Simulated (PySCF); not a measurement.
Computed data sheet: `N[Si@@H]([SiH3])C(=O)CO[SiH3]`

C2H11NO2Si3.
Numbering: `[NH2:1][Si@@H:2]([SiH3:3])[C:4](=[O:5])[CH2:6][O:7][SiH3:8]` (hydrogens: H9, H10 on N1; H11 on Si2; H12, H13, H14 on Si3; H15, H16 on C6; H17, H18, H19 on Si8)

Geometry (GFN2-xTB, Å), atoms numbered from 1 in this order:
```
atom  x, y, z in Å
N1    -2.610   -1.404   -0.696
Si2   -1.199   -0.432   -0.513
Si3   -1.534    1.723    0.257
C4    -0.251   -1.454    0.799
O5    -0.743   -2.331    1.470
C6     1.186   -1.018    0.966
O7     1.389    0.117    0.183
Si8    2.778    0.935   -0.038
H9    -2.815   -2.099    0.004
H10   -3.452   -1.059   -1.122
H11   -0.463   -0.554   -1.780
H12   -1.836    1.794    1.695
H13   -2.690    2.338   -0.414
H14   -0.406    2.629    0.027
H15    1.846   -1.835    0.648
H16    1.404   -0.812    2.021
H17    3.265    1.473    1.236
H18    2.306    1.942   -0.972
H19    3.816    0.057   -0.589
```

Some functional groups and rings: Si–H bond and C–Si bond.

**GFN2-xTB geometry**

* Point group of the GFN2-xTB geometry: C1
* Rotational constants A, B, C of the GFN2-xTB geometry: 1.463, 0.797, 0.594 GHz

PBE0/pcSseg-1 ground state and GIAO shieldings, non-relativistic (PySCF):

* Dipole moment: 1.85 D
* HOMO energy: -6.85 eV
* LUMO energy: -1.34 eV
* HOMO–LUMO gap: 5.51 eV
* Lowest Hirshfeld atomic charge: -0.32 e on N1
* Highest Hirshfeld atomic charge: +0.39 e on Si8
* 13C chemical shifts (computed TMS as zero) by class: 257.1 (C4), 78.8 (C6) ppm
* 1H chemical shifts (computed TMS as zero) by class: 5.73 (H11), 4.97 (H17/H18/H19), 4.19 (H16), 4.19 (H15), 3.43 (H12/H13/H14), 0.21 (H9/H10) ppm
* Isotropic shieldings of nuclei other than C and H, by class: 270 (N1), -474 (O5), 330 (O7), 383 (Si8), 404 (Si2), 466 (Si3) ppm
* Mayer bond orders between heavy atoms: N1–Si2 1.06, Si2–Si3 0.87, Si2–C4 0.79, C4–O5 1.96, C4–C6 0.92, C6–O7 0.88, O7–Si8 0.90

Monoisotopic mass from the formula: 165.0098 u.

In atomic units the dipole is 0.73 e·bohr (1 au = 2.5417 D). The rotational constants make it an asymmetric top with κ = (2B − A − C)/(A − C) = -0.53, nearer the prolate limit (−1). With B = h/(8π²I), that is 505.379 GHz u Å² over I, the principal moments of inertia are 345.4, 634.4 and 850.3 u Å² (most abundant isotopes).

The structure is a single GFN2-xTB conformer in the gas phase; no vibrational or solvent corrections. GFN2-xTB frequencies show an imaginary mode (29i cm⁻¹), so this geometry is no minimum at that level. NMR classes are plain means over equivalent atoms (diastereotopic ones count apart unless rotation or inversion swaps them), as if these changed places fast; in this geometry the members of some classes differ.

The PBE0/pcSseg-1 NMR shielding run behind this (19 atoms in its input) needed 68 s (wall time) on one thread of Arm Neoverse N1, with a peak memory of 1 GiB. The host was shared with other jobs, which can slow a run.
